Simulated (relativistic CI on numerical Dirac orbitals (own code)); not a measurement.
## Electric-dipole lines of Hs56+

Method of calculation: Dirac-Coulomb-Breit CI, KLI orbitals optimised for each configuration, QED by a radiative potential, unscaled Slater integrals (own radial code, finite nucleus).

CI space (outside the closed core [Ar] 3d10): 4s2 4p6 4d10 4f6, 4s2 4p6 4d9 4f7, 4s2 4p6 4d10 4f5 5s, 4s2 4p5 4d10 4f7, 4s2 4p6 4d10 4f5 5p, 4s2 4p6 4d10 4f4 5s2, 4s 4p6 4d10 4f7, 4p6 4d10 4f8, 4s2 4p6 4d10 4f5 6s, 4s2 4p5 4d10 4f5 5s2, 4s2 4p6 4d10 4f5 7s. Levels of other configurations are missing.

```tsv
λ vac (Å)	Lower	Upper	A (s⁻¹)	E lower (eV)	E upper (eV)
25.305	4s2 4p6 4d10 4f6 3P_0 [1]	4s2 4p6 4d9 4f7 3D°_1 [354]	3.20e+11	0.000	489.965
25.637	4s2 4p6 4d10 4f6 3P_0 [1]	4s2 4p6 4d9 4f7 3D°_1 [337]	6.12e+12	0.000	483.617
25.827	4s2 4p6 4d10 4f6 3P_0 [1]	4s2 4p6 4d9 4f7 3D°_1 [329]	3.69e+11	0.000	480.049
26.251	4s2 4p6 4d10 4f6 5D_1 [2]	4s2 4p6 4d9 4f7 5P°_2 [382]	1.91e+11	29.263	501.568
26.547	4s2 4p6 4d10 4f6 5D_1 [2]	4s2 4p6 4d9 4f7 3D°_2 [365]	5.43e+11	29.263	496.293
26.636	4s2 4p6 4d10 4f6 5D_1 [2]	4s2 4p6 4d9 4f7 3F°_2 [361]	1.00e+12	29.263	494.747
26.686	4s2 4p6 4d10 4f6 3H_6 [3]	4s2 4p6 4d9 4f7 3I°_7 [388]	2.26e+11	38.872	503.476
26.736	4s2 4p6 4d10 4f6 5D_2 [4]	4s2 4p6 4d9 4f7 3D°_3 [387]	3.10e+11	39.364	503.102
26.784	4s2 4p6 4d10 4f6 5D_2 [4]	4s2 4p6 4d9 4f7 3F°_3 [384]	6.99e+11	39.364	502.277
26.952	4s2 4p6 4d10 4f6 3F_3 [5]	4s2 4p6 4d9 4f7 3D°_3 [387]	1.37e+11	43.090	503.102
27.001	4s2 4p6 4d10 4f6 3F_3 [5]	4s2 4p6 4d9 4f7 3F°_3 [384]	2.44e+11	43.090	502.277
27.098	4s2 4p6 4d10 4f6 3H_6 [3]	4s2 4p6 4d9 4f7 3I°_7 [367]	3.96e+11	38.872	496.410
27.121	4s2 4p6 4d10 4f6 5D_1 [2]	4s2 4p6 4d9 4f7 3F°_2 [347]	1.83e+11	29.263	486.414
27.317	4s2 4p6 4d10 4f6 3F_3 [5]	4s2 4p6 4d9 4f7 3G°_4 [369]	6.56e+10	43.090	496.966
27.409	4s2 4p6 4d10 4f6 5D_2 [4]	4s2 4p6 4d9 4f7 3G°_3 [359]	8.85e+10	39.364	491.719
27.467	4s2 4p6 4d10 4f6 3H_6 [3]	4s2 4p6 4d9 4f7 5I°_7 [355]	5.08e+10	38.872	490.266
27.571	4s2 4p6 4d10 4f6 3G_4 [6]	4s2 4p6 4d9 4f7 3H°_5 [362]	6.96e+10	45.935	495.633
28.002	4s2 4p6 4d10 4f6 3H_5 [7]	4s2 4p6 4d9 4f7 3H°_6 [351]	5.01e+10	46.392	489.159
28.026	4s2 4p6 4d10 4f6 3F_3 [5]	4s2 4p6 4d9 4f7 5F°_4 [345]	6.07e+10	43.090	485.478
28.260	4s2 4p6 4d10 4f6 3H_5 [7]	4s2 4p6 4d9 4f7 3H°_6 [344]	8.89e+10	46.392	485.123
```

Terms are leading LS components. Brackets give the number of a level in order of energy, since labels repeat. The list gives strong lines, with weight on those to low levels, without lines whose two gauges differ by over a factor of 2.5, among the lowest 400 of 9909 levels, so that lines to higher ones, which can be the strongest, are missing. Levels whose partners in the same complex of configurations lie outside the list can be far off, and so can their lines. Rates are taken at the computed energies, electric ones in the length gauge.

At this charge energies of transitions that change n are usually good to better than 1 %, and those within a shell (Δn = 0) to a few per cent.

LS names give the leading component of a level, which can be under half, so a name can repeat, a term be missing and a line seem to break the LS rules.

Timing: the run behind this needed 10 s (wall time) on one thread (processor not recorded).
